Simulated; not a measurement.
Results of a calculation; reference values are marked as such.
Exchange energies: the exact (Fock) value of the Kohn-Sham orbitals and density-functional approximations, as 100 (|E| - |E exact|)/|E exact|, negative where the magnitude is too small. Species: Mn [Ar] 3d5 4s2; Tl+ [Hg]; Lr100+ [He] 2s1; Rf3+ [Rn] 5f14 7s1. Level of theory: non-relativistic Kohn-Sham, exchange-only LDA, spin-polarised, spherical densities, point nucleus (a radial shooting solver on a logarithmic mesh with Libxc functionals). Every spin shell is full or empty, so the densities are truly spherical. Functionals are evaluated on that one density, not self-consistently.

functional             Mn       Tl+    Lr100+      Rf3+
exact (hartree)  -50.7652  -351.691  -73.9657  -527.100
LDA                 -6.39     -3.76    -13.15     -3.35
B88                 +0.27     +0.08     -0.41     +0.08
PBE                 -0.23     -0.32     -1.40     -0.30
PBEsol              -2.73     -1.77     -5.61     -1.59
PW91                +0.21     +0.06     -1.09     +0.06
OPTX                +0.65     +1.93     -0.26     +2.23
WC                  -1.00     -0.60     -3.36     -0.53
SOGGA               -2.76     -1.78     -5.79     -1.59
EV93                +0.71     -0.50     +4.05     -0.55
APBE                +0.76     +0.26     +0.13     +0.22
TPSS                +0.28     -0.42     +0.34     -0.47
revTPSS             -0.46     -0.89     +0.20     -0.86
SCAN                +0.42     +0.06     -0.27     0.00
Tao-Mo              -0.22     -0.82     +0.42     -0.80
MVS                 +0.03     +0.08     -0.47     +0.04

Timing: 4 timed runs behind this took 0.06 to 0.39 s of wall time each, on one thread (processor not recorded).
